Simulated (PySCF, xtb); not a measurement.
C2H7N2, SMILES C(CN)[NH] (connectivity only; charge and spin as stated), charge -1, multiplicity 1.

GFN2-xTB (xtb 6.7.1) at its own geometry gives an orbital gap of 6.57 eV.

Coordinates come from a PBE-D3(BJ)/def2-SVPD optimisation. The spin state was assumed, not searched. The isomer is the one that the SMILES or the coordinates give; other isomers of the formula were not compared. Other conformers were not sampled.

### Question
What does CAM-B3LYP/def2-SVPD (PySCF) give? (The exact figures need the calculation; the answer reports its results.)

### Answer
gap 5.28 eV (levels -0.04 and 5.24 eV).
